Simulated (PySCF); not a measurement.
One of the candidates below gave these computed data.

All candidates are C5H10N2Si.

| technique | computed result |
| --- | --- |
| UV, first state | lowest singlet excitation: 5.92 eV (210 nm, f = 0.004) [TDDFT CAM-B3LYP/def2-SVPD] |
| Polarisability | 95.1 au [CAM-B3LYP/def2-SVPD] |
| 13C NMR | chemical shifts (computed TMS as zero) by class: 90.4 (1 C), 84.3 (1 C), 54.0 (1 C), 48.1 (1 C), 4.7 (1 C) ppm [GIAO PBE0/pcSseg-1] |
| 1H NMR | chemical shifts (computed TMS as zero) by class: 5.37 (1 H), 5.25 (1 H), 4.24 (1 H), 3.58 (1 H), 3.54 (1 H), 1.99 (3 H), 0.24 (1 H), -0.22 (1 H) ppm [GIAO PBE0/pcSseg-1] |
| NMR, other nuclei | isotropic shieldings of nuclei other than C and H, by class: 226 (1 N), 251 (1 N), 376 (1 Si) ppm [GIAO PBE0/pcSseg-1] |
| Rotational structure | rotational constants A, B, C: 3.275, 0.992, 0.943 GHz [GFN2-xTB] |
| Triplet | lowest triplet excitation (Tamm–Dancoff): 5.48 eV [TDA CAM-B3LYP/def2-SVPD] |
| Dipole | 0.73 D [CAM-B3LYP/def2-SVPD] |

Gas-phase values; electronic properties from PySCF, density fitting. Levels stand in brackets. One conformer (not necessarily the lowest) at the GFN2-xTB geometry, without solvent, vibrations or thermal averaging. NMR values are class means; diastereotopic atoms form classes of their own.

Question: Which candidate is it?
A. `C=C[C@@H]1C=NN([SiH3])C1`
B. `C=CC1=NN([SiH3])CC1`
C. `CC#C[C@H]1CN[SiH2]N1`
D. `CCc1nccn1[SiH3]`
E. `CC#C[SiH]1NCCN1`

Answer: C. It is `CC#C[C@H]1CN[SiH2]N1`. Numbering: `[CH3:1][C:2]#[C:3][C@H:4]1[CH2:5][NH:6][SiH2:7][NH:8]1`. Its formula, C5H10N2Si, gives 3 degrees of unsaturation: 1 ring and 2 π bonds in the structure found. 5 carbons fall into 5 classes; from least to most shielded: alkyne carbon [C3] (90.4 ppm), alkyne carbon [C2] (84.3 ppm), ring sp3 carbon bound to nitrogen [C5] (54.0 ppm), ring sp3 carbon bound to nitrogen [C4] (48.1 ppm), propargylic carbon [C1] (4.7 ppm). Hydrogen classes from least to most shielded: 1 H on an SiH2 silicon, Si7 (5.37 ppm), 1 H on an SiH2 silicon, Si7 (5.25 ppm), 1 H on an sp3 carbon bound to nitrogen, C4 (4.24 ppm), 1 H on an sp3 carbon bound to nitrogen, C5 (3.58 ppm), 1 H on an sp3 carbon bound to nitrogen, C5 (3.54 ppm), 3 H on a propargylic carbon, C1 (1.99 ppm), 1 H on a silicon-bound nitrogen, N8 (0.24 ppm), 1 H on a silicon-bound nitrogen, N6 (-0.22 ppm). The other shieldings belong to: 226 ppm, silicon-bound nitrogen [N8]; 251 ppm, silicon-bound nitrogen [N6]; 376 ppm, SiH2 silicon [Si7]. The optimised geometry has point group C1 and is an asymmetric top.

The others, at the same levels:
- `C=CC1=NN([SiH3])CC1` fails: its computed 13C shifts are 150.2 (1 C), 139.6 (1 C), 117.7 (1 C), 50.5 (1 C), 33.6 (1 C) ppm, 1H shifts are 7.03 (1 H), 5.38 (1 H), 5.11 (1 H), 4.92 (3 H), 3.60 (2 H), 2.98 (2 H) ppm and rotational constant A is 4.983 GHz (against 3.275 GHz).
- `CCc1nccn1[SiH3]` fails: its computed 13C shifts are 157.9 (1 C), 136.4 (1 C), 126.4 (1 C), 26.9 (1 C), 18.2 (1 C) ppm, 1H shifts are 7.20 (1 H), 6.81 (1 H), 5.12 (3 H), 2.97 (2 H), 1.25 (3 H) ppm and rotational constant A is 1.982 GHz (against 3.275 GHz).
- `C=C[C@@H]1C=NN([SiH3])C1` fails: its computed 13C shifts are 147.6 (1 C), 141.2 (1 C), 121.2 (1 C), 56.8 (1 C), 56.6 (1 C) ppm, 1H shifts are 6.09 (1 H), 5.85 (1 H), 5.36 (1 H), 5.28 (1 H), 4.84 (3 H), 3.85 (1 H), 3.77 (1 H), 3.34 (1 H) ppm and rotational constant A is 5.266 GHz (against 3.275 GHz).
- `CC#C[SiH]1NCCN1` fails: it has 4 carbon classes against 5; its computed 13C shifts are 108.0 (1 C), 89.0 (1 C), 47.3 (2 C), 5.8 (1 C) ppm, 1H shifts are 5.17 (1 H), 3.44 (2 H), 3.33 (2 H), 2.02 (3 H), 0.23 (2 H) ppm and rotational constant A is 4.214 GHz (against 3.275 GHz).

Each candidate is one conformer, not necessarily the lowest. The conformers computed, where there is a choice (atom-mapped SMILES and torsion angles):
- `[CH3:1][CH2:2][c:3]1[n:4][cH:5][cH:6][n:7]1[SiH3:8]`: C1–C2–C3–N4 -105°

The conformers of `CC#C[C@H]1CN[SiH2]N1`, `C=CC1=NN([SiH3])CC1`, `C=C[C@@H]1C=NN([SiH3])C1` and `CC#C[SiH]1NCCN1` aren't listed.

Run times: 9 timed runs behind this (inputs of 18 atoms) needed 28 s to 2.1 min of wall time each (median 59 s), on one thread of various Arm Neoverse and Intel Xeon processors (where recorded). Of these: TDDFT PBE0/def2-SVPD (2 runs), 47 to 59 s each; PBE0/pcSseg-1 NMR shielding (5 runs), 28 s to 1.7 min each; TDDFT CAM-B3LYP/def2-SVPD, 2.1 min. This isn't a like-for-like benchmark. Some hosts were shared, so the times are rough.
